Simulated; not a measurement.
Program: an electronic-structure code. Geometries: PBE0-D4/def2-TZVP. ΔE: electronic, gas phase. CCSD(T)/CBS is the MP2 limit (def2-TZVPP, def2-QZVPP) plus CCSD(T) − MP2 in def2-TZVPP, frozen cores. DFT in def2-TZVPP. HSE06 is defined as in plane-wave codes. For Ge outer-core shells are correlated without core-valence functions, which leaves a few kJ/mol of doubt a bond. Scalar relativity is left out up to krypton. Each species was taken in one conformer, which may not be the lowest.

`N=C(F)[S][GeH3]` → `N=C(F)S` + `[GeH2]`  (germylene loss)

`N=C(F)[S][GeH3]`:

Z-matrix (Å, degrees):
```
Ge
S 1 2.241
H 1 1.531 2 110.1
H 1 1.531 2 110.1 3 123.6
H 1 1.533 2 101.9 3 -118.2
C 2 1.748 1 101.6 3 -61.7
F 6 1.355 2 113.8 1 -0.1
N 6 1.244 2 123.0 1 179.9
H 8 1.017 6 112.2 2 180.0
```

`N=C(F)S`:

Z-matrix (Å, degrees):
```
C
F 1 1.332
S 1 1.764 2 107.1
N 1 1.243 2 119.1 3 180.0
H 3 1.341 1 95.2 2 180.0
H 4 1.013 1 113.4 2 -180.0
```

`[GeH2]`:

Z-matrix (Å, degrees):
```
Ge
H 1 1.595
H 1 1.594 2 90.6
```

| level | ΔE (kJ/mol) |
| --- | --- |
| CAM-B3LYP-D4 | 211.4 |
| PBE | 206.9 |
| revPBE | 189.0 |
| r2SCAN | 228.7 |
| HSE06 | 217.2 |
| HF/def2-TZVPP | 188.6 |
| HF/def2-QZVPP | 187.0 |
| MP2/def2-QZVPP | 236.5 |

(1) What does CCSD(T)/CBS give? (An estimate is asked.)

Largest T1 diagnostic among the species: 0.014.

Results:

(1) The calculation gave: +216.7 kJ/mol. The listed levels differ from it by -5.3, -9.8, -27.7, 12.0, 0.5, -28.1, -29.7, 19.8 kJ/mol.

At CCSD(T), def2-SVP lies −3.9 kJ/mol from the extrapolated value and def2-TZVPP +3.5 kJ/mol. From PBE to PBE0 (25 % exact exchange), in def2-TZVPP and without D4, ΔE moves by +10.2 kJ/mol.

CCSD(T)/CBS has its own doubt, a few kJ/mol and more with outer-core shells, so smaller differences from it don't rank the levels.

Wall-clock times of runs on species here (3 to 9 atoms): CCSD(T)/def2-SVP single point (3 runs), 0.55 to 2.7 s each; CAM-B3LYP-D4/def2-TZVPP single point (3 runs), 0.7 to 1.4 s each; B3LYP-D4/def2-TZVPP single point (3 runs), 0.7 to 1.8 s each; MP2/def2-QZVPP single point (2 runs), 7 to 7.5 s each; PBE0-D4/def2-TZVP relaxation (3 runs), 2.7 to 12 s each; PBE0-D4/def2-TZVP vibrational analysis (3 runs), 3 to 54 s each. They ran on 2 to 4 threads of AMD EPYC 9R45 (where recorded). Some hosts were shared, so the times are rough. The program was a development build.
